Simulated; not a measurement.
Program: an electronic-structure code.

Input:

```yaml
accuracy: low
crystal:
  lattice:
    - [7.67918, 0.0, 0.0]
    - [0.0, 7.67918, 0.0]
    - [0.0, 0.0, 24.219735]
  atoms:
    - { symbol: H, position: [0.409392, 0.0, 0.0412886] }
    - { symbol: H, position: [0.090608, 0.0, 0.0412886] }
    - { symbol: H, position: [0.909392, 0.0, 0.0412886] }
    - { symbol: H, position: [0.590608, 0.0, 0.0412886] }
    - { symbol: H, position: [0.409392, 0.5, 0.0412886] }
    - { symbol: H, position: [0.090608, 0.5, 0.0412886] }
    - { symbol: H, position: [0.909392, 0.5, 0.0412886] }
    - { symbol: H, position: [0.590608, 0.5, 0.0412886] }
    - { symbol: Si, position: [0.25, 0.0, 0.077024] }
    - { symbol: Si, position: [0.75, 0.0, 0.077024] }
    - { symbol: Si, position: [0.25, 0.5, 0.077024] }
    - { symbol: Si, position: [0.75, 0.5, 0.077024] }
    - { symbol: Si, position: [0.25, 0.25, 0.1330733] }
    - { symbol: Si, position: [0.75, 0.25, 0.1330733] }
    - { symbol: Si, position: [0.25, 0.75, 0.1330733] }
    - { symbol: Si, position: [0.75, 0.75, 0.1330733] }
    - { symbol: Si, position: [0.0, 0.25, 0.1891226] }
    - { symbol: Si, position: [0.5, 0.25, 0.1891226] }
    - { symbol: Si, position: [0.0, 0.75, 0.1891226] }
    - { symbol: Si, position: [0.5, 0.75, 0.1891226] }
    - { symbol: Si, position: [0.0, 0.0, 0.245172] }
    - { symbol: Si, position: [0.5, 0.0, 0.245172] }
    - { symbol: Si, position: [0.0, 0.5, 0.245172] }
    - { symbol: Si, position: [0.5, 0.5, 0.245172] }
    - { symbol: Si, position: [0.25, 0.0969069, 0.2970924] }
    - { symbol: Si, position: [0.75, 0.0969069, 0.2970924] }
    - { symbol: Si, position: [0.25, 0.4030931, 0.2970924] }
    - { symbol: Si, position: [0.75, 0.4030931, 0.2970924] }
    - { symbol: Cl, position: [0.75, -0.0012422, 0.3806704] }
    - { symbol: Cl, position: [0.25, 0.5012422, 0.3806704] }
    - { symbol: Cl, position: [0.75, 0.5012422, 0.3806704] }
    - { symbol: Hf, position: [0.7283991, 0.9976892, 0.6294962], spin: 1.0 }
    - { symbol: Cl, position: [0.807665, 1.2713351, 0.5975982] }
    - { symbol: Cl, position: [0.4520159, 0.929602, 0.5975982] }
    - { symbol: Cl, position: [0.9256004, 0.7924207, 0.5975982] }
    - { symbol: Cl, position: [0.7283991, 0.9976892, 0.7252858] }
magnetization:
  spin_polarized: true
total_charge: 12
basis:
  ecutwfc: 420.0
kpoints:
  mp_grid: { grid: [2, 2, 1] }
hamiltonian:
  xc: pbe
  dispersion: d3bj
  pseudopotentials: { kind: paw, paw: { folder: soft_1 } }
scf:
  occupations: { method: fermi_dirac, width: 0.02 }
  lower_state_search: "off"
  max_iter: 91
md:
  timestep: 0.5
  n_steps: 25
  ensemble: nve
  initial_velocities: zero
  seed: 651982
  initial_site_velocities:
    - { site: 31, velocity: [0.008395, 0.0, -0.023065] }
    - { site: 32, velocity: [0.008395, 0.0, -0.023065] }
    - { site: 33, velocity: [0.008395, 0.0, -0.023065] }
    - { site: 34, velocity: [0.008395, 0.0, -0.023065] }
    - { site: 35, velocity: [0.008395, 0.0, -0.023065] }
  constraints: [{ sites: [0, 1, 2, 3, 4, 5, 6, 7, 8, 9, 10, 11] }]
```

Launched with:

```bash
$ dft run input.yaml --threads 4 --pin off --max-ram 10240MiB --backend cpu --events-out ev --progress --plain --runs-dir out
```

Task: What does the program answer?

Result: The run was cut off at its time limit.

```
[...]
SCF iter  57: F=—  HF=-36085.263981 eV  |F-HF|=—  |Δ(HF+E_count)|=   9.73e-5  Δρ=2.18e-4 (↑2.18e-4 ↓1.47e-4)  dr2=1.41e-3  dr2_m=3.95e-4  M=-4.642 μB ∫|m|=4.988 μB  β_m=1.00  ethr=3.41e-8  ⟨swp⟩=1.6  Hψ=896  notcnv=0  defer=199
SCF iter  58: F=—  HF=-36085.263874 eV  |F-HF|=—  |Δ(HF+E_count)|=   1.07e-4  Δρ=2.15e-4 (↑2.15e-4 ↓1.45e-4)  dr2=1.25e-3  dr2_m=3.74e-4  M=-4.626 μB ∫|m|=4.970 μB  β_m=0.75  ethr=3.41e-8  ⟨swp⟩=2.0  Hψ=860  notcnv=0  defer=199
SCF iter  59: F=—  HF=-36085.263663 eV  |F-HF|=—  |Δ(HF+E_count)|=   2.11e-4  Δρ=1.82e-4 (↑1.82e-4 ↓1.34e-4)  dr2=5.79e-4  dr2_m=3.06e-4  M=-4.598 μB ∫|m|=4.934 μB  β_m=1.00  ethr=3.41e-8  ⟨swp⟩=2.4  Hψ=1326  notcnv=0  defer=199
SCF iter  60: F=—  HF=-36085.263444 eV  |F-HF|=—  |Δ(HF+E_count)|=   2.19e-4  Δρ=1.64e-4 (↑1.64e-4 ↓1.22e-4)  dr2=5.01e-4  dr2_m=2.47e-4  M=-4.558 μB ∫|m|=4.887 μB  β_m=0.72  ethr=3.41e-8  ⟨swp⟩=3.1  Hψ=1449  notcnv=0  defer=199
SCF iter  61: F=—  HF=-36085.263713 eV  |F-HF|=—  |Δ(HF+E_count)|=   2.69e-4  Δρ=1.89e-4 (↑1.89e-4 ↓1.36e-4)  dr2=7.05e-4  dr2_m=3.21e-4  M=-4.606 μB ∫|m|=4.943 μB  β_m=0.43  ethr=3.41e-8  ⟨swp⟩=2.9  Hψ=1602  notcnv=0  defer=199
SCF iter  62: F=—  HF=-36085.264045 eV  |F-HF|=—  |Δ(HF+E_count)|=   3.33e-4  Δρ=2.24e-4 (↑2.24e-4 ↓1.52e-4)  dr2=1.31e-3  dr2_m=4.15e-4  M=-4.657 μB ∫|m|=5.005 μB  ethr=3.41e-8  ⟨swp⟩=1.5  Hψ=2350  notcnv=0
Mixer restart at iter 62: flushing history
iteration 62: the SCF's residuals had fallen too slowly under its mixing. It goes on by minimising its free energy, and can end on another state than longer mixing would; under `scf.algorithm: density_mixing` no SCF does so, but by `scf.convergence.dm_fallback`
SCF iter  63: F=—  HF=-36085.270410 eV  |F-HF|=—  |Δ(HF+E_count)|=   6.36e-3  Δρ=1.52e-4 (↑1.27e-4 ↓1.52e-4)  dr2=1.29e-3  dr2_m=1.62e-4  M=-5.193 μB ∫|m|=5.799 μB  ethr=3.41e-8  ⟨swp⟩=1.5  Hψ=6938  notcnv=0
SCF iter  64: F=—  HF=-36085.271162 eV  |F-HF|=—  |Δ(HF+E_count)|=   7.52e-4  Δρ=3.15e-5 (↑3.15e-5 ↓2.72e-5)  dr2=4.49e-4  dr2_m=1.95e-6  M=-5.272 μB ∫|m|=5.975 μB  ethr=3.41e-8  ⟨swp⟩=1.4  Hψ=3117  notcnv=0
```

Time and hardware: the PBE-D3(BJ) dynamics run behind this (36 atoms in its input) was stopped at its time limit after 4.2 min of wall time on 4 threads of Arm Neoverse V1, with a peak memory of 4.7 GiB. The host was shared, so the time is rough. The program was a development build.
